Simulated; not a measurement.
Species: Gd V. Configuration: [Xe] 4f6 (the NIST ground configuration). Method: scalar-relativistic Kohn-Sham, XLYP, spin-polarised, spherical densities, finite nucleus; open shells are filled with parallel spins first (spin-orbit coupling, left out, can overturn this in heavy ions); Fermi nuclear charge, rms radius 5.1569 fm; computed with a radial shooting solver on a logarithmic mesh with Libxc functionals.

Normalised radial functions P(r) = r R(r), r in bohr:

```
   r/bohr * 4d up, o 5p up, + 4f down (the largest magnitude, 1.34, reaches the edge; | marks zero, & curves that meet)
   0.0038                             &
 0.005029                             &
 0.006707                             &o
 0.008945                             &o
  0.01193                             &o
  0.01579                             & o
  0.02105                             +* o
  0.02808                             +*  o
  0.03745                             +  * o
  0.04956                             +    &
   0.0661                             +   o   *
  0.08816                             |&          *
   0.1176                          o  | +            *
   0.1556                       o     |    +          *
   0.2075                       o     |        +*
   0.2768                           * o             +
   0.3691            *                |       o          +
   0.4884  *                          |         o           +
   0.6514  *                          |  o                  +
   0.8688           *       o         |                  +
    1.159          o          *       |             +
    1.533           o              *  |       +
    2.045                  o         *|   +
    2.727                        o    * +
    3.638                            o&
    4.813                             &
     6.42                             &
```

4d up: eigenvalue -195.75 eV, 1 radial node at r = 0.267 bohr, <r> = 0.632 bohr, 90 % of the charge inside 0.948 bohr. 5p up: eigenvalue -67.775 eV, 3 radial nodes at r = 0.0946, 0.278, 0.696 bohr, <r> = 1.46 bohr, 90 % of the charge inside 2.12 bohr. 4f down (empty): eigenvalue -50.382 eV, 0 radial nodes, <r> = 0.817 bohr, 90 % of the charge inside 1.38 bohr.

The calculation behind this took 0.36 s of wall time on one thread (processor not recorded).
